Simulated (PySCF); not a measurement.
**Working out the ionisation energy of Rn²⁺**

Rn²⁺ [Xe] 4f14 5d10 6s2 6p4 (3P) → Rn³⁺ [Xe] 4f14 5d10 6s2 6p3 (4S). Calculation: PySCF 2.14, in aug-cc-pVQZ-PP with ECP60MDF; a scalar-relativistic core potential. Frozen: 5s2 5p6 5d10. Energies in hartree (1 hartree = 27.21139 eV):

```
             part  Rn²⁺ (lower)  Rn³⁺ (upper)
              UHF   -286.456402   -285.444836
MP2 opposite-spin     -0.069764     -0.044952
    MP2 same-spin     -0.018833     -0.016219
```

Problem. What does Hartree-Fock give?

Solution. (-285.444836) − (-286.456402) = 1.011566 hartree = 27.526 eV.

Problem. What do MP2 and SCS-MP2 (6/5 opposite-spin, 1/3 same-spin) give?

Solution. The opposite-spin parts differ by 0.675 eV and the same-spin parts by 0.071 eV. MP2: 27.526 + (0.675) + (0.071) = 28.272 eV. SCS-MP2: 27.526 + 1.2 × (0.675) + (0.071)/3 = 28.360 eV.

Reference: 29.4 ± 1 eV (semi-empirical (NIST evaluation); NIST Atomic Spectra Database, ionization energies), between the lowest levels; spin-orbit coupling is absent from the calculation.

What remains against the reference includes basis incompleteness, the frozen core and correlation beyond second order.
